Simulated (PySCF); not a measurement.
Identify the unknown among the candidates.

All candidates are C3H7NSi.

* Triplet: lowest triplet excitation (Tamm–Dancoff): 4.10 eV [TDA PBE0/def2-SVPD]
* Dipole: 2.22 D [PBE0/def2-SVPD]
* Rotational structure: rotational constants A, B, C: 8.122, 2.827, 2.438 GHz [GFN2-xTB]
* Polarisability: 65.0 au [PBE0/def2-SVPD]
* 1H NMR: chemical shifts (computed TMS as zero) by class: 10.94 (1 H), 3.40 (3 H), 1.98 (1 H), 1.81 (1 H), 1.41 (1 H) ppm [GIAO PBE0/pcSseg-1]
* NMR, other nuclei: isotropic shieldings of nuclei other than C and H, by class: -98 (1 N), 423 (1 Si) ppm [GIAO PBE0/pcSseg-1]
* UV, first state: lowest singlet excitation: 4.85 eV (256 nm, f = 0.000) [TDDFT PBE0/def2-SVPD]
* 13C NMR: chemical shifts (computed TMS as zero) by class: 186.4 (1 C), 25.8 (1 C), 16.6 (1 C) ppm [GIAO PBE0/pcSseg-1]

Gas-phase values; electronic properties from PySCF, density fitting. Levels stand in brackets. One conformer (not necessarily the lowest) at the GFN2-xTB geometry, without solvent, vibrations or thermal averaging. NMR values are class means; diastereotopic atoms form classes of their own.

Problem. Which candidate is it?
A. `[SiH3]C[C@H]1C=N1`
B. `C=C[SiH2]N=C`
C. `C[C@H]([SiH3])C#N`
D. `[SiH3]NC1C=C1`
E. `[H]/N=C/C(=C)[SiH3]`

Solution. A. It is `[SiH3]C[C@H]1C=N1`. Numbering: `[SiH3:1][CH2:2][C@H:3]1[CH:4]=[N:5]1`. Its formula, C3H7NSi, gives 2 degrees of unsaturation: 1 ring and 1 π bond in the structure found. 3 carbons fall into 3 classes; from least to most shielded: C=N carbon [C4] (186.4 ppm), ring sp3 carbon bound to nitrogen [C3] (25.8 ppm), chain sp3 carbon bound to silicon [C2] (16.6 ppm). Hydrogen classes from least to most shielded: 1 H on a C=N carbon, C4 (10.94 ppm), 3 H on an SiH3 silicon, Si1 (3.40 ppm), 1 H on an sp3 carbon bound to nitrogen, C3 (1.98 ppm), 1 H on an sp3 carbon bound to silicon, C2 (1.81 ppm), 1 H on an sp3 carbon bound to silicon, C2 (1.41 ppm). The other shieldings belong to: -98 ppm, C=N nitrogen [N5]; 423 ppm, SiH3 silicon [Si1]. S1 is mainly HOMO→LUMO (weight 0.99); the largest Löwdin shares of the orbital it empties are 0.39 on the C=N nitrogen, 0.25 on the sp3 carbon bound to nitrogen, 0.19 on the C=N carbon and 0.06 on the sp3 carbon bound to silicon, of the orbital it fills 0.40 on the C=N carbon, 0.37 on the C=N nitrogen, 0.08 on the hydrogen on a C=N carbon and 0.06 on the sp3 carbon bound to nitrogen. The optimised geometry has point group C1 and is an asymmetric top.

The others, at the same levels:
- `C=C[SiH2]N=C` fails: its computed 13C shifts are 170.7 (1 C), 143.2 (1 C), 142.0 (1 C) ppm, 1H shifts are 8.77 (1 H), 8.65 (1 H), 6.83 (1 H), 6.40 (1 H), 6.23 (1 H), 5.24 (2 H) ppm and lowest singlet excitation is 4.01 eV (309 nm, f = 0.000) (against 4.85 eV).
- `[SiH3]NC1C=C1` fails: it has 2 carbon classes against 3; its computed 13C shifts are 133.6 (2 C), 33.5 (1 C) ppm, 1H shifts are 7.97 (2 H), 4.71 (3 H), 2.89 (1 H), -1.00 (1 H) ppm and rotational constant A is 15.781 GHz (against 8.122 GHz).
- `C[C@H]([SiH3])C#N` fails: its computed 13C shifts are 126.4 (1 C), 17.6 (1 C), 5.3 (1 C) ppm, 1H shifts are 4.01 (3 H), 1.86 (1 H), 1.46 (3 H) ppm and lowest singlet excitation is 7.32 eV (169 nm, f = 0.005) (against 4.85 eV).
- `[H]/N=C/C(=C)[SiH3]` fails: its computed 13C shifts are 178.5 (1 C), 158.1 (1 C), 147.3 (1 C) ppm, 1H shifts are 11.48 (1 H), 8.59 (1 H), 6.79 (1 H), 6.61 (1 H), 4.16 (3 H) ppm and rotational constant A is 4.715 GHz (against 8.122 GHz).

Each candidate is one conformer, not necessarily the lowest. Dipoles, sizes and rotational constants follow the conformer. The torsions of the flexible species, by atom-mapped SMILES:
- `[SiH3:1][CH2:2][C@H:3]1[CH:4]=[N:5]1`: Si1–C2–C3–C4 -34°
- `[CH2:1]=[CH:2][SiH2:3][N:4]=[CH2:5]`: C1–C2–Si3–N4 133°, C2–Si3–N4–C5 -122°
- `[SiH3:1][NH:2][CH:3]1[CH:4]=[CH:5]1`: Si1–N2–C3–C4 -117°
- `[H]/[N:5]=[CH:4]/[C:2](=[CH2:1])[SiH3:3]`: C1–C2–C4–N5 180°

Cost: 10 timed runs behind this (inputs of 12 atoms) took 14 to 46 s of wall time each (median 28 s), on one thread of various Arm Neoverse and Intel Xeon processors (where recorded). Of these: PBE0/pcSseg-1 NMR shielding (5 runs), 14 to 38 s each; TDDFT PBE0/def2-SVPD (3 runs), 26 to 46 s each. The times give a sense of scale, and aren't a controlled comparison. Some hosts were shared, so the times are rough.
